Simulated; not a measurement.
Numerical settings for the hassium ion Hs11+, [Rn] 5f11. Method: Dirac Kohn-Sham, PBE, spin-unpolarised, spherical densities, finite nucleus; open shells are shared between the two j in proportion to 2j + 1; Fermi nuclear charge, rms radius 5.97 fm (estimated from 0.836 A^(1/3) + 0.57 fm); computed with a radial shooting solver on a logarithmic mesh with Libxc functionals. The defaults (mesh step 0.008 in ln r, mesh end at 40 bohr or more with all orbitals vanishing there, Anderson mixing 0.5 over 9 steps, residual threshold near 1e-9 with the energy settled to 1e-9 hartree or 1e-11 of itself, here a cap of 87 iterations) give E = -42827.169 hartree and 6p3/2 at -200.68 eV in 14 iterations. Run on one thread of a shared host, so times are rough (Arm Neoverse V1): 0.19 s of CPU time, 0.19 s wall, 14 iterations on 2189 mesh points. Changes against that run (0 stands for a change within the tolerance of the run):

| setting | iterations | converged | E (mhartree) | e(6p3/2) (meV) | CPU (s) |
|---|---|---|---|---|---|
| mesh step in ln r 0.05 | 14 | yes | +0.965 | +0.0842 | 0.05 |
| mesh step in ln r 0.08 | 4 | no | diverged | - | 0.02 |
| mesh step in ln r 0.005 | 14 | yes | 0 | 0 | 0.3 |
| mesh end (bohr) 400 | 14 | yes | 0 | 0 | 0.2 |
| mesh end (bohr) 1 | 14 | level above zero | +1.87e+05 | +6.07e+05 | 0.13 |
| residual threshold 1e-16 | 87 | no | 0 | 0 | 0.52 |
| residual threshold 1e-13 | 23 | yes | 0 | 0 | 0.25 |
| mixing 2.5 | 17 | yes | 0 | 0 | 0.22 |
| linear mixing, mixing 0.05 | 87 | no | +0.485 | -628 | 1 |
| linear mixing, mixing 0.8 | 35 | yes | 0 | 0 | 0.39 |
| mixing history 20 | 20 | yes | 0 | 0 | 0.24 |
| iteration cap 5 | 5 | no | +14.9 | -1.05e+03 | 0.09 |

Settled on a wrong energy, with an occupied level pushed above zero by the early mesh end: mesh end (bohr) 1 (+187 hartree). Apart from these: no run marked as converged misses the energy by more than 1 mhartree. A mesh that ends early acts as a hard wall.
